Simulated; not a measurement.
# What each rung costs, and what it gives

Saddle point of C2H7FSn, closed shell (CH₃FSn ([CH3][Sn][F]) + CH₄ → C₂H₆Sn ([CH3][Sn][CH3]) + HF; bonds formed: Sn1–C5, F2–H3; bonds broken: Sn1–F2, H3–C5), PBE0-D4/def2-TZVP structure:

```
11
angstrom
Sn 1.2366 -0.3013 -0.7985
F -0.3554 -1.9358 -0.6130
H -0.7646 -0.9228 -0.7859
C 1.1699 0.0098 1.3615
C -0.9874 0.5062 -1.0668
H 1.2211 1.0815 1.5785
H 0.2453 -0.3890 1.7823
H 2.0217 -0.4719 1.8465
H -1.8985 0.3378 -0.4760
H -0.6287 1.4803 -0.7112
H -1.2599 0.6053 -2.1174
```

Barriers are electronic and count from the start structure reached by relaxing down the imaginary mode.

Basis: as named in each row; cores frozen in the correlated methods. Filled d shells of the heavier atoms are correlated. Core potentials replace the inner electrons of the atoms past krypton. The def2 sets are not built for correlating such inner shells, so the correlated values are less sure here. B3LYP uses VWN-RPA correlation. Extrapolation: Hartree–Fock as exp(−7.88 √X), correlation as X^−2.97.

Times are rough, for one single point on 8 threads of a shared host (Intel Xeon 6975P-C).

The estimate by CCSD(T) at an estimated basis limit (MP2 extrapolated from triple and quadruple zeta, plus CCSD(T) − MP2 in triple zeta) is 156.7 kJ/mol.

```tsv
method	basis	time (s)	barrier (kJ/mol)	method less estimate
SPW92	def2-SVP	under 1	78.6	-78.1
PBE-D4	def2-SVP	under 1	116.4	-40.2
PBE0-D4	def2-SVP	under 1	127.2	-29.5
SPW92	def2-TZVPP	under 1	96.0	-60.6
PBE-D4	def2-TZVPP	under 1	132.5	-24.2
BLYP-D4	def2-TZVPP	under 1	154.8	-1.8
B3LYP-D4	def2-TZVPP	under 1	160.2	3.6
BHLYP-D4	def2-TZVPP	under 1	174.2	17.5
wB97M-V	def2-SVP	under 1	133.9	-22.8
PBE0-D4	def2-TZVPP	under 1	142.1	-14.5
r2SCAN-D4	def2-TZVPP	1	141.7	-15.0
CAM-B3LYP-D4	def2-TZVPP	1	160.8	4.1
r2SCAN0-D4	def2-TZVPP	1	147.7	-9.0
B2PLYP	def2-TZVPP	2	160.4	3.7
PBE-QIDH	def2-TZVPP	2	148.3	-8.4
CCSD(T)	def2-SVP	2	160.0	3.3
B97M-V	def2-TZVPP	2	165.4	8.8
wB97X-V	def2-TZVPP	2	158.9	2.2
wB97M-V	def2-TZVPP	2	153.1	-3.6
RPA on PBE	def2-TZVPP	2	155.0	-1.6
MP2	def2-QZVPP	6	149.3	-7.4
CCSD(T)	def2-TZVPP	21	154.9	-1.8
```

All methods are single points on the PBE0-D4 structures.

T1 diagnostic: at most 0.014.

Labels in which every atom is bracketed show which atoms are joined, not bond orders.
